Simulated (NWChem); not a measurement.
```csv
,SMILES,formula,geometry optimised at
A,S[Si](Cl)(Cl)S,SiH2S2Cl2,B3LYP/6-31G* (spherical d)
B,[BH2][GeH3],BGeH5,PBE0/def2-SVP
C,[SiH3][O][GeH3],GeSiH6O,PBE-D3(BJ)/def2-SVP
D,C=C[Si@@H](OC)F,C3H7FOSi,B3LYP/6-31G* (spherical d)
```

### Question
Rank by vertical ionisation energy (ΔSCF), lowest first, as NWChem gives it at PBE/def2-SVP. Flexible species stand in one conformer each, which need not be the lowest.

### Answer
A (9.33 eV), D (9.70 eV), C (9.96 eV), B (10.50 eV)
